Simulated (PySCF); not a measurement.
Job file and geometry (Å, from GFN2-xTB) of an NMR shielding run on SMILES [H]/N=C/[C@@H](C[AsH2])c1ccco1, C7H10AsNO, GIAO PBE0/pcSseg-1 NMR shielding, non-relativistic, gas phase (PySCF); density fitting, a coarse starting grid and PySCF grid level 2 are the driver's defaults:

```
$ OMP_NUM_THREADS=1 python probes_run.py task.json out

{"job": {"kind": "nmr", "xc": "PBE0", "basis": "pcSseg-1"}, "charge": 0, "multiplicity": 1}
N     -0.815377     2.460319     1.701991
C     -0.370216     1.902078     0.672897
C     -0.589346     0.436599     0.455523
C     -1.580435     0.262310    -0.704551
As    -1.981264    -1.648108    -1.099007
C      0.704539    -0.255331     0.176567
C      2.002748     0.138442     0.302537
C      2.793738    -0.972114    -0.089985
C      1.919424    -1.955370    -0.423174
O      0.652426    -1.530225    -0.262668
H     -0.661512     3.464226     1.767354
H      0.156767     2.409729    -0.148718
H     -1.035472     0.017821     1.367526
H     -1.165782     0.724679    -1.606538
H     -2.503099     0.790994    -0.454614
H     -2.374106    -1.965426     0.312390
H     -3.436164    -1.383972    -1.413222
H      2.358310     1.091110     0.638896
H      3.862962    -1.018578    -0.117541
H      2.056712    -2.958506    -0.774259
```

Task: What does the program print?

Result: 
```
coarse grid: 78616 points
cycle   1  E = -2637.4480505059  dE =  9.007e-01  |g| = 8.600e-01  |ddm| = 4.335e+00
cycle   2  E = -2637.3923442097  dE =  5.571e-02  |g| = 9.025e-01  |ddm| = 1.243e+00
cycle   3  E = -2637.5157474836  dE = -1.234e-01  |g| = 2.624e-01  |ddm| = 8.407e-01
cycle   4  E = -2637.5288552698  dE = -1.311e-02  |g| = 8.165e-02  |ddm| = 2.325e-01
cycle   5  E = -2637.5301323457  dE = -1.277e-03  |g| = 2.038e-02  |ddm| = 8.600e-02
cycle   6  E = -2637.5302271828  dE = -9.484e-05  |g| = 4.940e-03  |ddm| = 2.044e-02
cycle   7  E = -2637.5302317949  dE = -4.612e-06  |g| = 1.450e-03  |ddm| = 5.287e-03
final grid: 167456 points
cycle   8  E = -2637.5302692813  dE =  7.888e-07  |g| = 2.437e-03  |ddm| = 4.624e-03
cycle   9  E = -2637.5302662675  dE =  3.014e-06  |g| = 4.404e-03  |ddm| = 5.713e-03
cycle  10  E = -2637.5302706331  dE = -4.366e-06  |g| = 3.363e-04  |ddm| = 3.632e-03
cycle  11  E = -2637.5302706573  dE = -2.417e-08  |g| = 4.911e-05  |ddm| = 3.088e-04
cycle  12  E = -2637.5302706579  dE = -5.584e-10  |g| = 1.843e-05  |ddm| = 7.250e-05
converged SCF energy = -2637.5302706579

GIAO shielding tensors (ppm)
atom      isotropic    diamagn.    paramagn.     s11        s22        s33       span
  0 N      -93.963     316.122    -410.085   -425.714    -82.793    226.617    652.331
  1 C       10.273     252.389    -242.116    -98.764     14.494    115.090    213.855
  2 C      133.021     243.625    -110.604    117.130    131.958    149.976     32.846
  3 C      165.143     248.252     -83.110    146.574    166.249    182.606     36.032
  4 As    1698.965    2872.703   -1173.738   1543.896   1622.031   1930.968    387.072
  5 C       25.565     256.334    -230.770    -51.324     33.902     94.118    145.442
  6 C       74.761     253.592    -178.831     -8.083     70.983    161.383    169.466
  7 C       69.715     258.946    -189.231    -18.468     65.966    161.647    180.115
  8 C       41.265     248.068    -206.803    -39.011     52.837    109.970    148.980
  9 O       27.879     399.235    -371.356   -115.889    -41.806    241.332    357.222
 10 H       20.594      28.902      -8.308     13.079     23.966     24.737     11.658
 11 H       23.367      31.743      -8.376     21.547     23.362     25.191      3.643
 12 H       28.129      31.824      -3.694     24.796     27.085     32.508      7.712
 13 H       30.369      30.594      -0.225     25.564     29.339     36.205     10.641
 14 H       29.295      30.569      -1.274     21.773     29.550     36.561     14.788
 15 H       28.397      29.067      -0.670     21.543     25.309     38.340     16.797
 16 H       28.247      28.416      -0.169     20.386     23.756     40.600     20.214
 17 H       25.437      33.561      -8.125     22.145     25.338     28.828      6.683
 18 H       25.123      30.754      -5.631     23.051     25.465     26.853      3.802
 19 H       24.111      29.189      -5.078     20.715     24.799     26.819      6.104
```

Relativistic effects, spin–orbit coupling among them, are left out; they matter for As and for the light atoms bonded to it.

Size and cost of the density-fitted run: 244 basis functions, 120 s wall time on 1 thread of an Arm Neoverse N1, shared host; peak memory 1.1 GiB.
